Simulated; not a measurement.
Gas-phase electronic energies from the program, PBE0-D4/def2-TZVP geometries. CBS: MP2 limit from def2 TZ/QZ plus the TZ coupled-cluster correction, frozen cores. This one scheme is used for every species. Double bonds are as drawn, so ΔE can hold a change between cis and trans. DFT in def2-TZVPP. B3LYP here is the variant with VWN-RPA as its local correlation; programs differ in this. One conformer a species, not always the lowest.

Consider the substitution at a C–O bond: `BO/C=N\[SiH3]` + `[OH][AlH2]` → `[AlH2][O]/C=N\[SiH3]` + `BO`.

`BO/C=N\[SiH3]`:

Cartesian coordinates in Å:
```
B 1.161 1.332 1.533
O 0.526 0.446 0.723
C -0.137 0.860 -0.411
N -0.736 0.090 -1.180
Si -0.863 -1.642 -0.991
H 1.147 2.499 1.258
H 1.709 0.884 2.491
H -0.077 1.943 -0.558
H -1.540 -1.986 0.286
H -1.672 -2.153 -2.122
H 0.481 -2.274 -1.029
```

`[OH][AlH2]`:

```xyz
5

O    -1.059    0.494   -0.339
Al    0.302   -0.354    0.212
H    -1.008    1.334   -0.791
H     1.750    0.249   -0.020
H     0.015   -1.724    0.938
```

`[AlH2][O]/C=N\[SiH3]`:

```xyz
11

Al   -2.263    1.056   -0.617
O    -0.767    0.347   -0.163
C    -0.267   -0.086    1.006
N     0.870   -0.586    1.164
Si    2.014   -0.808   -0.128
H    -2.401    1.405   -2.143
H    -3.337    1.286    0.517
H    -0.953    0.034    1.854
H     2.389    0.488   -0.757
H     3.234   -1.422    0.450
H     1.481   -1.715   -1.182
```

`BO`:

Cartesian coordinates in Å:
```
B 0.046 0.171 -0.382
O -0.034 0.160 0.963
H 0.224 1.233 -0.903
H -0.059 -0.848 -1.010
H -0.177 -0.716 1.332
```

| level | ΔE (kcal/mol) | difference from CCSD(T)/CBS |
| --- | --- | --- |
| PBE-D4 | -3.4 | -1.2 |
| r2SCAN-D4 | -3.1 | -0.9 |
| PBE0-D4 | -3.4 | -1.2 |
| B3LYP-D4 | -3.2 | -1.0 |
| ωB97X-V | -2.9 | -0.7 |
| ωB97M-V | -2.9 | -0.7 |
| B2PLYP | -2.7 | -0.5 |
| PBE | -3.2 | -1.0 |
| PBE0 | -3.2 | -1.0 |
| HF/def2-TZVPP | -3.0 | -0.8 |
| SCS-MP2/def2-TZVPP | -2.5 | -0.3 |
| HF/def2-QZVPP | -2.9 | -0.7 |
| SCS-MP2/def2-QZVPP | -2.2 | 0.0 |
| HF/CBS(def2) | -2.9 | -0.7 |
| MP2/CBS(def2) | -2.2 | 0.0 |
| CCSD/CBS(def2) | -2.2 | 0.0 |
| CCSD(T)/CBS | -2.2 | 0 |

Largest T1 diagnostic among the species: 0.015.

CCSD(T)/CBS has its own doubt, a few kJ/mol and more with outer-core shells, so smaller differences from it don't rank the levels.

Wall-clock times of runs on species here (5 to 11 atoms): PBE-D4/def2-TZVPP single point (4 runs), 0.7 to 4.9 s each on 2 to 4 threads; B3LYP-D4/def2-TZVPP single point (4 runs), 0.85 to 8.5 s each on 2 to 4 threads; r2SCAN-D4/def2-TZVPP single point (4 runs), 1.3 to 8.5 s each on 2 to 4 threads; PBE0-D4/def2-TZVP relaxation (4 runs), 2.9 to 62 s each on 2 to 4 threads; MP2/def2-QZVPP single point (2 runs), 15 to 37 s each on 4 threads; CCSD(T)/def2-TZVPP single point (4 runs), 2.5 s to 3.8 min each on 2 to 4 threads. They ran on Arm Neoverse N1 or Arm Neoverse V2 (where recorded). Some hosts were shared with other jobs. The program was a development build.
